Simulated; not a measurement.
C2H8O2Si can be A, `OCC[SiH2]O`, or B, `C[SiH2]C(O)O`.

Isolated molecules relaxed with PBE0-D4/def2-TZVP; ΔE leaves out vibrations. CCSD(T)/CBS is the MP2 limit (def2-TZVPP, def2-QZVPP) plus CCSD(T) − MP2 in def2-TZVPP, frozen cores. DFT in def2-TZVPP. B3LYP here is the variant with VWN-RPA as its local correlation; programs differ in this. One conformer a species, not always the lowest.

A:

```xyz
13

O    -1.3163    0.7201    0.7760
C    -0.7435   -0.5758    0.9325
C     0.6986   -0.5138    0.4748
Si    0.8783    0.1807   -1.2630
O     0.4021    1.7542   -1.3178
H    -2.2400    0.6862    1.0344
H    -0.8106   -0.8884    1.9824
H    -1.2958   -1.3072    0.3278
H     1.1277   -1.5216    0.5003
H     1.2854    0.0995    1.1669
H     0.0664   -0.6762   -2.1784
H     2.2960    0.1337   -1.7030
H    -0.3484    1.9086   -0.7328
```

B:

Z-matrix (Å, degrees):
```
C
Si 1 1.867
H 1 1.093 2 110.9
H 1 1.092 2 111.1 3 120.1
H 1 1.092 2 110.3 3 -119.8
C 2 1.910 1 109.3 3 65.3
H 2 1.487 1 111.2 3 -57.0
H 2 1.492 1 110.5 3 -178.5
O 6 1.413 2 111.4 1 63.2
O 6 1.403 2 108.3 1 -173.4
H 6 1.099 2 110.7 1 -51.7
H 9 0.963 6 107.7 2 58.1
H 10 0.964 6 108.2 2 176.7
```

Question: Which isomer does CCSD(T)/CBS put lower? Give the gap. (Estimate.)

Answer: The calculation gave: A, by 32.6 kcal/mol.

Question: Give E(B) − E(A) in kcal/mol with CCSD(T)/def2-TZVPP, HF/def2-TZVPP, r2SCAN-D4, B2PLYP, MP2/def2-TZVPP, B3LYP, PBE0-D4. (Estimate.)

Answer: the program gave: CCSD(T)/def2-TZVPP 32.1, HF/def2-TZVPP 34.0, r2SCAN-D4 30.5, B2PLYP 31.8, MP2/def2-TZVPP 33.9, B3LYP 30.3, PBE0-D4 29.8. None reverses the order clearly.

Largest T1 diagnostic: 0.011.

From PBE to PBE0 (25 % exact exchange), in def2-TZVPP and without D4, E(B) − E(A) moves by +2.2 kcal/mol.

Wall-clock times of runs on species here (13 atoms): PBE0-D4/def2-TZVPP single point (2 runs), 2.5 to 3.6 s each; r2SCAN-D4/def2-TZVPP single point (2 runs), 3.1 to 6 s each; MP2/def2-QZVPP single point (2 runs), 21 to 31 s each; PBE0-D4/def2-TZVP relaxation (2 runs), 22 to 54 s each; CCSD(T)/def2-TZVPP single point (2 runs), 2 to 3.2 min each. They ran on 4 threads of Arm Neoverse V2 or Intel Xeon Platinum 8488C. The hosts were shared with other jobs. The program was a development build.
